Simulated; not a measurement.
All-electron atom: Ba3+ in [Kr] 4d10 5s2 5p4.75 4f0.25 (fractional occupations, a model configuration). Method: scalar-relativistic Kohn-Sham, B86b exchange with PBE correlation, spin-polarised, spherical densities, finite nucleus; open shells are filled with parallel spins first (spin-orbit coupling, left out, can overturn this in heavy ions); Fermi nuclear charge, rms radius 4.8378 fm; computed with a radial shooting solver on a logarithmic mesh with Libxc functionals.

Unscreened Slater integrals over Kohn-Sham orbitals (cm^-1). They are taken over the spin-up orbitals. Empty in this configuration: 5d.

| integral | value |
|---|---|
| F0(4f,4f) | 154880 |
| F2(4f,4f) | 69864 |
| F4(4f,4f) | 43089 |
| F6(4f,4f) | 30789 |
| F0(4f,5p) | 120660 |
| F2(4f,5p) | 49505 |
| G2(4f,5p) | 33378 |
| G4(4f,5p) | 24477 |
| F0(4f,5s) | 132150 |
| G3(4f,5s) | 34186 |
| F0(4f,4d) | 188690 |
| F2(4f,4d) | 84285 |
| F4(4f,4d) | 52425 |
| G1(4f,4d) | 98548 |
| G3(4f,4d) | 60384 |
| G5(4f,4d) | 42290 |
| F0(4f,5d) | 95930 |
| F2(4f,5d) | 32533 |
| F4(4f,5d) | 18106 |
| G1(4f,5d) | 22573 |
| G3(4f,5d) | 16729 |
| G5(4f,5d) | 12418 |
| F0(5p,5p) | 107570 |
| F2(5p,5p) | 58554 |
| F0(5p,5s) | 114190 |
| G1(5p,5s) | 77012 |
| F0(5p,4d) | 133520 |
| F2(5p,4d) | 38955 |
| G1(5p,4d) | 11508 |
| G3(5p,4d) | 11086 |
| F0(5p,5d) | 89860 |
| F2(5p,5d) | 44767 |
| G1(5p,5d) | 52229 |
| G3(5p,5d) | 32693 |
| F0(5s,5s) | 122690 |
| F0(5s,4d) | 149320 |
| G2(5s,4d) | 17350 |
| F0(5s,5d) | 93127 |
| G2(5s,5d) | 33495 |
| F0(4d,4d) | 247020 |
| F2(4d,4d) | 125690 |
| F4(4d,4d) | 83890 |
| F0(4d,5d) | 102410 |
| F2(4d,5d) | 21610 |
| F4(4d,5d) | 9292.8 |
| G0(4d,5d) | 4993.4 |
| G2(4d,5d) | 5996.1 |
| G4(4d,5d) | 4928.7 |
| F0(5d,5d) | 79555 |
| F2(5d,5d) | 42558 |
| F4(5d,5d) | 28601 |

Derived for the open shells (J is the average intra-shell exchange parameter used in DFT+U). 5p: J = F2/5 = 11710 cm^-1. 4f: F4/F2 = 0.617, F6/F2 = 0.441, J = (286 F2 + 195 F4 + 250 F6)/6435 = 5607 cm^-1.

Time and hardware: the run behind this took 0.27 s on one thread of Intel Xeon Platinum 8488C. The host was shared with other jobs.
